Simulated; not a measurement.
Basis sets compared for GaCl2(iPr) (C₃H₇Cl₂Ga). Total charge 0; singlet. Geometry B3LYP-D4/def2-SVP. The program on 4 threads of Arm Neoverse V1 on a shared host; times are rough, and most runs start from earlier orbitals.

```xyz
13

C     0.226   -0.389   -0.172
C     1.384    0.557    0.171
C    -0.598    0.109   -1.366
Cl   -1.500   -2.519    2.291
Cl   -1.834    1.105    2.372
Ga   -0.954   -0.623    1.404
H     0.621   -1.394   -0.393
H     2.012    0.171    0.991
H     1.019    1.553    0.469
H     2.039    0.696   -0.707
H     0.049    0.238   -2.252
H    -1.400   -0.593   -1.646
H    -1.064    1.087   -1.160
```

Another isomer (singlet) lies 0.05 eV lower at PBE0-D4/def2-TZVP; other spin states weren't run for this one.

Binding counts from free atoms (C triplet, Cl doublet, Ga doublet, H doublet) in the same basis, without a counterpoise term.

```json
{"level": "HF/STO-3G", "functions": "58", "energy (Eh)": "-2926.4868", "HOMO (eV)": "-8.84", "LUMO (eV)": "3.90", "binding per atom (eV)": "–", "wall time": "0.3 s"}
{"level": "PBE-D4/def2-SVP", "functions": "145", "energy (Eh)": "-2962.4577", "HOMO (eV)": "-6.78", "LUMO (eV)": "-1.84", "binding per atom (eV)": "3.88", "wall time": "1.8 s"}
{"level": "PBE0-D4/def2-SVP", "functions": "145", "energy (Eh)": "-2962.6014", "HOMO (eV)": "-8.02", "LUMO (eV)": "-1.10", "binding per atom (eV)": "3.84", "wall time": "2.7 s"}
```

Problem. Estimate the rows for HF/def2-TZVP, PBE-D4/def2-TZVP (with forces), PBE0-D4/def2-TZVP.

Solution. 
```
                         level  functions  energy (Eh)  HOMO (eV)  LUMO (eV)  binding per atom (eV)  wall time
                  HF/def2-TZVP        257   -2960.1221     -10.83       1.72                   2.87      4.1 s
PBE-D4/def2-TZVP (with forces)        257   -2963.1528      -6.89      -2.02                   3.84      3.9 s
             PBE0-D4/def2-TZVP        257   -2963.2884      -8.08      -1.24                   3.81        7 s
```
